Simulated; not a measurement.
Values are calculated unless marked as measured or tabulated.
In III, configuration [Kr] 4d10 5s1.

Level of theory: scalar-relativistic Kohn-Sham, PBEsol, spin-polarised, spherical densities, point nucleus; open shells are filled with parallel spins first (spin-orbit coupling, left out, can overturn this in heavy ions) (a radial shooting solver on a logarithmic mesh with Libxc functionals).

Energy parts (hartree):
total: -5878.06486
kinetic: 6126.41013
electron-nucleus: -14184.91002
Hartree: 2336.79907
exchange-correlation: -156.36405

Orbitals (lengths in bohr, moments of r in powers of bohr; r(90%) holds 90 % of the orbital's charge):
| orbital | occ. | eigenvalue (hartree) | <r^2> | <r> | <1/r> | r(90%) |
|---|---|---|---|---|---|---|
| 1s up | 1 | -1020.078 | 0.001195 | 0.02972 | 51.84 | 0.0534 |
| 1s down | 1 | -1020.076 | 0.001195 | 0.02972 | 51.84 | 0.0534 |
| 2s up | 1 | -153.3074 | 0.01949 | 0.1286 | 11.81 | 0.199 |
| 2s down | 1 | -153.3070 | 0.01949 | 0.1286 | 11.81 | 0.199 |
| 2p up | 3 | -137.6936 | 0.01537 | 0.1122 | 11.38 | 0.183 |
| 2p down | 3 | -137.6931 | 0.01537 | 0.1122 | 11.38 | 0.183 |
| 3s up | 1 | -29.62009 | 0.1392 | 0.3488 | 4.179 | 0.513 |
| 3s down | 1 | -29.61898 | 0.1391 | 0.3488 | 4.179 | 0.513 |
| 3p up | 3 | -24.50768 | 0.1400 | 0.3473 | 3.980 | 0.522 |
| 3p down | 3 | -24.50656 | 0.1400 | 0.3473 | 3.980 | 0.522 |
| 3d up | 5 | -16.56459 | 0.1251 | 0.3245 | 3.753 | 0.512 |
| 3d down | 5 | -16.56369 | 0.1251 | 0.3245 | 3.753 | 0.512 |
| 4s up | 1 | -5.05669 | 0.8149 | 0.8482 | 1.634 | 1.23 |
| 4s down | 1 | -5.05473 | 0.8139 | 0.8478 | 1.634 | 1.23 |
| 4p up | 3 | -3.53272 | 0.9733 | 0.9221 | 1.477 | 1.36 |
| 4p down | 3 | -3.52970 | 0.9700 | 0.9209 | 1.478 | 1.36 |
| 4d up | 5 | -1.34675 | 1.635 | 1.171 | 1.143 | 1.84 |
| 4d down | 5 | -1.33622 | 1.602 | 1.160 | 1.152 | 1.81 |
| 5s up | 1 | -0.89020 | 6.084 | 2.325 | 0.5520 | 3.38 |
| 5s down | 0 | -0.84573 | 6.090 | 2.324 | 0.5537 | 3.38 |

The highest occupied level is 5s up at -24.224 eV. For comparison, the ionisation energy in NIST's Atomic Spectra Database is 28.044 eV (measured). In exact Kohn-Sham theory the highest level is minus the ionisation energy, but local and semilocal functionals leave it too shallow, through self-interaction and a potential that decays too fast; potentials with the right tail come closer. Summed over all electrons, <r^2> = 32.23 bohr^2, which gives a Langevin (diamagnetic) susceptibility term of -25.5 x 10^-6 cm^3/mol. Spin moment in Bohr magnetons: 1. The density falls to 0.001 e/bohr^3 at r = 3.55 bohr.

Timing: the calculation behind this took 0.29 s of wall time on one thread (processor not recorded).
